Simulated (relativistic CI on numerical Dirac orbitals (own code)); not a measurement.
## Ions with 28 electrons, Ra⁶⁰⁺ to Lr⁷⁵⁺

Computed by Dirac-Coulomb-Breit CI, KLI orbitals optimised for each configuration, a model potential for QED, unscaled Slater integrals (own radial code, finite nucleus).

Configurations in the expansion (outside the closed core [Ar]): 3d¹⁰, 3d⁸4s², 3d⁹4s, 3d⁹4p, 3d⁹4d, 3d⁸4s4p, 3d⁹4f. Levels of other configurations are missing.

Energies above each ion's lowest level, in eV. Levels are followed by their leading LS label, which can pass from one level to another where the coupling changes.

| Ion | 3d¹⁰ ¹S0 | 3d⁹4s ³D3 | 3d⁹4s ¹D2 | 3d⁹4p ³P°2 | 3d⁹4p ³F°3 |
| --- | --- | --- | --- | --- | --- |
| Ra⁶⁰⁺ | 0 | 2427.8 | 2430.3 | 2561 | 2561.9 |
| Ac⁶¹⁺ | 0 | 2493 | 2495.6 | 2629.1 | 2630 |
| Th⁶²⁺ | 0 | 2558.6 | 2561.2 | 2697.5 | 2698.4 |
| Pa⁶³⁺ | 0 | 2624.2 | 2626.9 | 2766.1 | 2767.1 |
| Cm⁶⁸⁺ | 0 | 2954.3 | 2957.2 | 3111.1 | 3112.1 |
| Bk⁶⁹⁺ | 0 | 3020.1 | 3023.2 | 3180 | 3181 |
| Cf⁷⁰⁺ | 0 | 3085.9 | 3089 | 3248.9 | 3249.8 |
| Es⁷¹⁺ | 0 | 3151.3 | 3154.5 | 3317.4 | 3318.4 |
| Fm⁷²⁺ | 0 | 3216.5 | 3219.8 | 3385.7 | 3386.7 |
| Md⁷³⁺ | 0 | 3281.3 | 3284.6 | 3453.7 | 3454.6 |
| No⁷⁴⁺ | 0 | 3345.6 | 3349 | 3521.1 | 3522.1 |
| Lr⁷⁵⁺ | 0 | 3409.5 | 3412.9 | 3588 | 3589 |

The lowest level keeps the configuration 3d¹⁰ and J = 0 throughout.

Between Z = 100 and 103 the energy of 3d⁹4s ³D3 follows a local power law Z^2.0. For orientation: electrostatic splittings inside a shell grow about linearly with the screened charge, excitations that change n as its square, and fine structure as its fourth power; written in Z itself the exponents are larger, since the screened charge grows faster in proportion.

Timing: 12 timed runs behind this needed 0.2 to 0.22 s of wall time each (median 0.21 s), on one thread (processor not recorded).
